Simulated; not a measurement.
Abridged output of a molecular run:

```
Functional definition: HF
1558 factors; integrals over basis functions are off by at most 9.6e-4 eV
mean field evaluation 1: about -16209.0343 eV, gradient 4.1e1 eV
mean field evaluation 2: about -16209.4170 eV, gradient 4.1e1 eV
mean field evaluation 4: about -16213.1150 eV, gradient 5.5e0 eV
mean field evaluation 8: about -16213.2109 eV, gradient 4.1e-1 eV
mean field evaluation 16: about -16213.2121 eV, gradient 1.2e-6 eV
mean field -16213.21214264 eV, -595.8245565320 hartree, gradient 1.2e-6 eV, S^2 0.000000; 0 other end points of the search recorded, 0 dependent functions left out
10 core orbitals not correlated: weight in the atoms' cores, before any rotation towards them, 1.000 or more for the frozen orbitals, at most 0.000 for the correlated occupied ones
reference -16213.21214264 eV, -595.8245565320 hartree; 17, 17 occupied and 226, 226 virtual orbitals, 1558 factors
second order -30.00721069 eV of doubles, -0.00000000 eV of singles
cycle   1  -29.80637764 eV  change    2.0e-1 eV  update   1.3e-1
cycle   2  -30.57981614 eV  change   -7.7e-1 eV  update   4.3e-2
cycle   3  -30.78893474 eV  change   -2.1e-1 eV  update   2.2e-2
cycle   4  -30.76961918 eV  change    1.9e-2 eV  update   5.6e-3
cycle   5  -30.76668809 eV  change    2.9e-3 eV  update   2.7e-3
cycle   6  -30.76867407 eV  change   -2.0e-3 eV  update   9.6e-4
cycle   7  -30.76859533 eV  change    7.9e-5 eV  update   5.4e-4
cycle   8  -30.76817954 eV  change    4.2e-4 eV  update   2.7e-4
cycle   9  -30.76833335 eV  change   -1.5e-4 eV  update   1.7e-4
cycle  10  -30.76831409 eV  change    1.9e-5 eV  update   9.1e-5
cycle  11  -30.76828106 eV  change    3.3e-5 eV  update   4.5e-5
cycle  12  -30.76833467 eV  change   -5.4e-5 eV  update   2.1e-5
cycle  13  -30.76833583 eV  change   -1.2e-6 eV  update   7.9e-6
perturbative correction -1.29745066 eV, -0.0476804324 hartree
Total energy: -16245.27792913 eV, -597.0029524506 hartree
```

Its atoms:

```xyz
10

O    -0.313   -1.984   -1.766
C    -0.875   -1.396   -0.695
F    -2.206   -1.568   -0.572
C    -0.232   -0.613    0.138
N     0.386    0.056    0.943
Si    0.772    1.767    0.880
H    -0.206   -2.929   -1.603
H     0.237    2.427   -0.340
H     2.249    1.865    0.918
H     0.187    2.375    2.097
```

Task: Which basis set was used?
A. cc-pV(D+d)Z
B. def2-TZVPP
C. def2-QZVPP
D. cc-pV(Q+d)Z

Result: B. It gives 253 functions.

Task: Write the keys of the input that set method, charge and spin (a neutral closed shell needs none for the last two).

Result: 
```yaml
correlation: {method: ccsd_t}
```

Wall-clock time of a run on this molecule (10 atoms): CCSD(T)/def2-TZVPP single point, 3 min. It ran on 4 threads of Arm Neoverse V2. The host was shared, so the time is rough. The program was a development build.
